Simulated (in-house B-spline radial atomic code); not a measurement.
# Ionising U2+ with different functionals

Computed with a B-spline radial code for spherical atoms: four-component Dirac-Coulomb Hamiltonian, Fermi nucleus of rms radius 5.8571 fm, spin-restricted, spherical fractional occupations for the functionals. The ionisation energy is the difference of two self-consistent energies, [Rn] 5f4 → [Rn] 5f3, without Breit or QED terms; ε is the level of the shell that loses the electron (mean over j). The electron is taken from both j subshells in proportion to 2j + 1, so the result is a j average, not the step between ground levels.

Hybrids are left out here: with spherical fractional occupations of an open shell their exact exchange keeps a self-interaction that integer-occupation calculations don't have.

```csv
method,rung,ΔSCF (eV),-ε(5f) (eV)
LDA VWN5,LDA,19.46,13.49
relativistic LDA,LDA,19.58,13.59
LDA PW92,LDA,19.46,13.48
LDA exchange-only,LDA,?,?
PBE,GGA,19.22,13.25
PBEsol,GGA,?,?
BLYP,GGA,19.05,13.12
RPBE,GGA,19.17,13.21
PW91,GGA,19.29,13.33
BP86,GGA,19.30,13.33
AM05,GGA,19.24,13.25
OLYP,GGA,19.36,13.34
```

**Question.** What does LDA exchange-only give?

**Answer.** ΔSCF 17.95 eV, and -ε(5f) = 12.08 eV.

**Question.** What does PBEsol give?

**Answer.** ΔSCF 19.24 eV, and -ε(5f) = 13.26 eV.

**Question.** How do they compare with the NIST value?

**Answer.** NIST lists 19.8 eV ± 0.3 (measured, ground level to ground level). Errors run from -1.85 to -0.22 eV; relativistic LDA is closest (-0.22 eV), though others lie within the uncertainty of it, and part of that can be cancellation, since the calculations leave out Breit-QED terms, spin polarisation, the choice among j levels, multiplet and fine-structure energies.

Time and hardware: 12 timed runs behind this needed 3.1 to 3.6 s of wall time each (median 3.2 s), on one thread (processor not recorded).
